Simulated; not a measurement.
The gradient vanishes at this geometry of [silene]+.

```xyz
6

C     -0.9448    -0.0414    -0.0345
Si     0.8433     0.0370     0.0308
H     -1.5555     0.8539    -0.0863
H     -1.4770    -0.9869    -0.0244
H      1.5131     1.3351     0.0144
H      1.6211    -1.1977     0.1000
```
Charge +1, spin multiplicity 2.

**Question.** A frequency calculation with frozen-core MP2/def2-TZVP, unrestricted follows. What does it show?

**Answer.** Minimum. Modes (cm⁻¹): 387, 513, 687, 820, 869, 870 (the lowest ones). At this point <S²> of the reference = 0.76.
